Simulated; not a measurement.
Task: These are the eigenvalues of the occupied orbitals of an atom or ion with whole-number occupations (hartree). All-electron calculation, Dirac Kohn-Sham, PBE, spin-unpolarised, spherical densities, finite nucleus; Fermi nuclear charge, rms radius of each element as measured or else 0.836 A^(1/3) + 0.57 fm. Program: a radial shooting solver on a logarithmic mesh with Libxc functionals.

| orbital | eigenvalue |
|---|---|
| 1s1/2 | -3928.969 |
| 2s1/2 | -729.2055 |
| 2p1/2 | -703.1681 |
| 2p3/2 | -583.7413 |
| 3s1/2 | -186.0053 |
| 3p1/2 | -174.0510 |
| 3p3/2 | -146.7797 |
| 3d3/2 | -127.4036 |
| 3d5/2 | -121.7758 |
| 4s1/2 | -50.37930 |
| 4p1/2 | -45.02435 |
| 4p3/2 | -38.03205 |
| 4d3/2 | -29.37789 |
| 4d5/2 | -28.08009 |
| 4f5/2 | -16.74105 |
| 4f7/2 | -16.41351 |
| 5s1/2 | -15.05321 |
| 5p1/2 | -13.02151 |
| 5p3/2 | -11.42155 |
| 5d3/2 | -8.40404 |
| 5d5/2 | -8.15992 |

Which element is it, and in what charge state? The configuration may be excited. Open shells, if any, are shared by 2j + 1.

Result: Z = 89, actinium, charge +11: Ac11+ in [Xe] 4f14 5d10. The list shows which subshells hold electrons but not how many an open one holds; the 1s level, -3929 hartree, gives Z - s = 88.6 by -(Z - s)^2/2, which with screening and relativity narrows Z to a few neighbours, and the depths of the outer levels then fix element, charge and occupations together.

Cost: the calculation behind this needed 0.16 s of wall time on one thread (processor not recorded).
